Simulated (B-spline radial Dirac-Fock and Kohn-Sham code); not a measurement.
Lr⁴⁺: input and output of one calculation

ΔSCF core binding energies without Breit or QED terms, calculated with a radial B-spline solver. Keys: rel is the Hamiltonian (dirac, or spin-free x2c and nr, where L3 and M5 stand for the whole 2p and 3d shells), method is hf or an exchange,correlation pair (spin-unpolarised, also for the hole states), nuc the nuclear model, radius_factor scales its radius, rmax is the box in bohr, h the logarithmic mesh step, order the B-spline order, points the quadrature points per cell, c_factor scales the speed of light, and damp, ndamp, maxit and tol steer the iteration. The run stops when the commutator error falls below 10·tol·max(1, Z/10), or the numerical noise floor, and the energy has settled to about 1e-8 Ha; the virial ratio is −V/T.

Input (task.json):

```json
{"items": [{"Z": 103, "q": 4, "cfg": [[1, 0, 2], [2, 0, 2], [2, 1, 6], [3, 0, 2], [3, 1, 6], [3, 2, 10], [4, 0, 2], [4, 1, 6], [4, 2, 10], [4, 3, 14], [5, 0, 2], [5, 1, 6], [5, 2, 10], [5, 3, 13], [6, 0, 2], [6, 1, 6]], "A": 266, "rrms": 5.9465, "do": "settings", "holes": ["K", "L3", "M5"],
  "settings": [{"rel": "dirac", "method": "rpbe,pbe", "nuc": "sphere", "radius_factor": 1.0, "rmax": 60.0, "h": 0.3, "order": 8, "points": 10, "c_factor": 1.0, "maxit": 60, "damp": 0.5, "ndamp": 3, "tol": 1e-08}]}]}
```

Command: `python xray2_run.py task.json out`

Ground-state iterations:

```
iter   energy (Ha)        error
   1   -37711.16071713  5.34e+00
   2   -37716.75125382  7.23e-01
   3   -37723.91527204  2.03e-01
   4   -37724.13470580  6.40e-02
   5   -37724.15144095  1.97e-02
   6   -37724.15516442  1.09e-02
   7   -37724.15685588  3.64e-03
   8   -37724.15709528  1.60e-04
   9   -37724.15709566  1.19e-05
  10   -37724.15709566  1.20e-07
```

The ground state converged in 10 iterations, with total energy -37724.15710 Ha, virial ratio 1.75981 and highest orbital energy -53.37 eV. ΔSCF binding energies: K (1s) 154243.8 eV, L3 (2p3/2) 22429.3 eV, M5 (3d5/2) 4905.2 eV.
